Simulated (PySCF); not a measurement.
Input for PySCF:
```python
from pyscf import gto, scf, dft

mol = gto.Mole()
mol.atom = '''
    O     1.41277745   -0.15274416   -0.32845099
    S     0.17532783   -0.00614867    0.32891486
    F    -0.66462846    1.26381023   -0.18763295
    F    -0.90286763   -1.11710668   -0.10514814
'''
mol.basis = '6-31g*'
mol.charge = 1
mol.spin = 1
mol.verbose = 4
mol.build()

mf = dft.UKS(mol)
mf.xc = 'x3lyp'
mf.kernel()
mf.analyze()
```

**Question.** Estimate the nuclear repulsion energy that X3LYP/6-31G* (PySCF) returns for this input.

**Answer.** 191.0263 Eh

**Question.** Give the total energy at the level X3LYP/6-31G*.

**Answer.** -18298.7955 eV

**Question.** Estimate the <S^2> that X3LYP/6-31G* returns for this input.

**Answer.** 0.759

**Question.** Estimate the HOMO energy that X3LYP/6-31G* returns for this input.

**Answer.** -18.53 eV

**Question.** What number of basis functions does X3LYP/6-31G* give?

**Answer.** 60

These values belong to the state on which the SCF converged, which isn't shown to be the lowest.
